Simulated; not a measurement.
Isolated molecules relaxed with PBE0-D4/def2-TZVP; ΔE leaves out vibrations. CBS: MP2 limit from def2 TZ/QZ plus the TZ coupled-cluster correction, frozen cores. This one scheme is used for every species. Functionals use def2-TZVPP. B3LYP here is the variant with VWN-RPA as its local correlation; programs differ in this. def2 core potentials past Kr. For Te outer-core shells are correlated without core-valence functions, which leaves a few kJ/mol of doubt a bond. Each species was taken in one conformer, which may not be the lowest. Close contacts that the SMILES don't draw, and that count in the energies: Te···Al 2.86 Å in `[CH3][AlH][CH2][TeH]`.

Consider the substitution at a C–Al bond: `[CH3][AlH][CH2][TeH]` + H₂S → `SC[TeH]` + `[CH3][AlH2]`.

```json
{"level": "PBE-D4", "ΔE (kJ/mol)": "88.3", "difference from CCSD(T)/CBS": "-2.8"}
{"level": "r2SCAN-D4", "ΔE (kJ/mol)": "93.9", "difference from CCSD(T)/CBS": "2.8"}
{"level": "PBE0-D4", "ΔE (kJ/mol)": "88.8", "difference from CCSD(T)/CBS": "-2.3"}
{"level": "B3LYP-D4", "ΔE (kJ/mol)": "82.0", "difference from CCSD(T)/CBS": "-9.1"}
{"level": "ωB97X-V", "ΔE (kJ/mol)": "80.7", "difference from CCSD(T)/CBS": "-10.4"}
{"level": "ωB97M-V", "ΔE (kJ/mol)": "86.7", "difference from CCSD(T)/CBS": "-4.4"}
{"level": "B2PLYP", "ΔE (kJ/mol)": "82.9", "difference from CCSD(T)/CBS": "-8.2"}
{"level": "PBE", "ΔE (kJ/mol)": "85.9", "difference from CCSD(T)/CBS": "-5.2"}
{"level": "r2SCAN", "ΔE (kJ/mol)": "92.9", "difference from CCSD(T)/CBS": "1.8"}
{"level": "PBE0", "ΔE (kJ/mol)": "86.3", "difference from CCSD(T)/CBS": "-4.8"}
{"level": "B3LYP", "ΔE (kJ/mol)": "78.4", "difference from CCSD(T)/CBS": "-12.7"}
{"level": "HF/def2-TZVPP", "ΔE (kJ/mol)": "69.3", "difference from CCSD(T)/CBS": "-21.8"}
{"level": "MP2/def2-TZVPP", "ΔE (kJ/mol)": "91.0", "difference from CCSD(T)/CBS": "-0.1"}
{"level": "SCS-MP2/def2-TZVPP", "ΔE (kJ/mol)": "84.0", "difference from CCSD(T)/CBS": "-7.1"}
{"level": "CCSD/def2-TZVPP", "ΔE (kJ/mol)": "87.6", "difference from CCSD(T)/CBS": "-3.5"}
{"level": "CCSD(T)/def2-TZVPP", "ΔE (kJ/mol)": "90.7", "difference from CCSD(T)/CBS": "-0.4"}
{"level": "HF/def2-QZVPP", "ΔE (kJ/mol)": "69.0", "difference from CCSD(T)/CBS": "-22.1"}
{"level": "MP2/def2-QZVPP", "ΔE (kJ/mol)": "91.1", "difference from CCSD(T)/CBS": "0.0"}
{"level": "SCS-MP2/def2-QZVPP", "ΔE (kJ/mol)": "84.2", "difference from CCSD(T)/CBS": "-6.9"}
{"level": "HF/CBS(def2)", "ΔE (kJ/mol)": "69.0", "difference from CCSD(T)/CBS": "-22.1"}
{"level": "MP2/CBS(def2)", "ΔE (kJ/mol)": "91.4", "difference from CCSD(T)/CBS": "0.3"}
{"level": "CCSD/CBS(def2)", "ΔE (kJ/mol)": "88.0", "difference from CCSD(T)/CBS": "-3.1"}
{"level": "CCSD(T)/CBS", "ΔE (kJ/mol)": "91.1", "difference from CCSD(T)/CBS": "0"}
```

Largest T1 diagnostic among the species: 0.011.

The D4 term adds +3.6 kJ/mol with B3LYP and +2.5 kJ/mol with PBE0; it sums over pairs of atoms, weighted by their polarisabilities, and B3LYP, whose exchange is more repulsive, gets the larger term. In def2-TZVPP, CCSD(T) changes the Hartree–Fock value by +21.4 kJ/mol (the triples alone add +3.1 kJ/mol) and MP2 changes it by +21.7 kJ/mol.

CCSD(T)/CBS has its own doubt, a few kJ/mol and more with outer-core shells, so smaller differences from it don't rank the levels.

Wall times of runs on species here (3 to 11 atoms): PBE-D4/def2-TZVPP single point (4 runs), 0.2 to 2.9 s each on 2 to 4 threads; B3LYP-D4/def2-TZVPP single point (4 runs), 0.25 to 6 s each on 2 to 4 threads; B97M-V/def2-TZVPP single point (3 runs), 0.55 to 10 s each on 2 threads; PBE0-D4/def2-TZVP relaxation (4 runs), 0.6 to 32 s each on 2 to 4 threads; PBE0-D4/def2-TZVP vibrational analysis (3 runs), 2.9 to 85 s each on 2 threads; CCSD(T)/def2-QZVPP single point (2 runs), 8 s to 6.2 min each on 2 threads. They ran on Arm Neoverse V1 or Arm Neoverse V2 (where recorded). Some hosts were shared, and the program was a development build.
